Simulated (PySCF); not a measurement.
Compound: RuO4(py), C5H5NO4Ru (singlet state).
Bonds: Ru1–O2, Ru1–N3, Ru1–O14, Ru1–O15, Ru1–O16, N3–C4, N3–C8, C4–C5, C5–C6, C6–C7, C7–C8. Hydrogens: H9 on C4; H10 on C5; H11 on C6; H12 on C7; H13 on C8.

Computed by this run: PBE0-D3(BJ)/def2-SVP geometry optimisation, gas phase, def2 core potentials past Kr (PySCF); density fitting, grid level 1; the optimiser is geomeTRIC in internal coordinates, started from a GFN2-xTB structure with every atom displaced at random (about 0.03 Å).

Geometry at step 0:
```
atom  x, y, z in Å
Ru1     0.0590   -0.0834    2.7443
O2     -0.0686    0.0485    4.3442
N3      0.0008   -0.1046    0.2574
C4     -0.8841   -0.5685   -0.3942
C5     -1.0859   -0.5305   -1.7958
C6     -0.0542    0.0918   -2.4821
C7      1.0756    0.5671   -1.7748
C8      1.1019    0.4809   -0.4096
H9     -1.7672   -1.0145    0.2755
H10    -1.9507   -0.9187   -2.2378
H11    -0.1100    0.1374   -3.5255
H12     1.8925    1.0387   -2.2679
H13     1.8004    0.8598    0.1708
O14     1.5427    0.0182    2.4482
O15    -0.8119    1.3007    2.2789
O16    -0.7746   -1.3567    2.4349
```

Q: Give the atomic forces at this geometry.

A: 
```
atom  Fx (eV/Å)  Fy (eV/Å)  Fz (eV/Å)
 Ru1     -9.781      8.673      1.408
  O2      0.257     -0.094      4.513
  N3      9.680      4.133      3.146
  C4    -10.210     -4.572     -2.595
  C5      2.786      1.343      0.969
  C6     -0.306     -0.804      1.601
  C7     -0.772     -0.204      0.433
  C8     -5.706     -2.620     -2.138
  H9      1.550      0.523     -1.479
 H10     -1.418     -0.681     -0.796
 H11      0.087      0.334     -1.937
 H12      0.756      0.409     -0.673
 H13      3.881      1.879      3.034
 O14     12.875      0.079     -2.992
 O15      0.418     -0.143     -0.222
 O16     -4.096     -8.255     -2.272
```

The largest, 13.22 eV/Å, acts on O14 (Ru1 within 3 % of it); the rms over all components is 4.109 eV/Å. The forces sum to zero within rounding, as they must for an isolated molecule in no field.

Q: Give the force on O14 in Eh/bohr and in nN.

A: 13.218 eV/Å ÷ 51.422 = 0.25706 Eh/bohr, and 13.218 eV/Å × 1.602 = 21.18 nN.

Q: How far is this geometry from the end of the optimisation?

A: 2.995 eV above it, and 0.094 Å rms away after alignment. The bonds farthest from their final lengths, with half the difference of the two atoms' forces along the bond (positive lengthens):

```csv
bond,now (Å),final (Å),force along bond (eV/Å)
Ru1–O14,1.516,1.674,+11.23
N3–C4,1.193,1.330,+10.64
Ru1–O16,1.553,1.674,+5.78
C8–H13,0.984,1.095,+5.79
C4–H9,1.195,1.095,-4.98
Ru1–N3,2.488,2.573,-1.08
```

The angle farthest from its final value is O14–Ru1–O16, 122.8° against 115.2°.

Of the 6 listed bonds off by 0.010 Å or more, this force points towards the final length in 5.

The cost below is that of the whole optimisation. On one thread of an Intel Xeon Platinum 8375C at 2.90 GHz, no GPU, shared host with 128 logical CPUs at a one-minute load of 51, this took 5.7 min of wall time and 0.94 GiB of memory at its peak.
